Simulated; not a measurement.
Results of a calculation; reference values are marked as such.
Q: Fm+, 99 electrons, occupied as [Rn] 5f12 6d1 (not the ground configuration). Level of theory: non-relativistic Kohn-Sham, PBEsol, spin-unpolarised, spherical densities, point nucleus; relativity is left out, which matters for an element this heavy (a radial shooting solver on a logarithmic mesh with Libxc functionals). Some entries of the table are withheld. Estimate them.

orbital  occ.  eigenvalue (eV)  <1/r> (bohr^-1)
1s          2        -119425.2            99.42
2s          2        -21064.92              (1)
2p          6        -20440.42              (2)
3s          2        -5451.212            9.387
3p          6        -5139.589            9.359
3d         10              (3)            9.321
4s          2        -1431.340            4.323
4p          6        -1283.101            4.253
4d         10        -1005.341            4.116
4f         14        -616.8091            3.909
5s          2        -312.2099              (4)
5p          6        -251.7069            1.972
5d         10        -144.1956              (5)
6s          2         -42.8650           0.8426
6p          6         -26.7671           0.7346
5f         12         -17.5907            1.294
6d          1          -6.0583              (6)

A: 
(1) 2s <1/r> (bohr^-1): 23.66
(2) 2p <1/r> (bohr^-1): 23.71
(3) 3d eigenvalue (eV): -4556.712
(4) 5s <1/r> (bohr^-1): 2.060
(5) 5d <1/r> (bohr^-1): 1.774
(6) 6d <1/r> (bohr^-1): 0.4352

Timing: the run behind this took 0.13 s on one thread (processor not recorded).
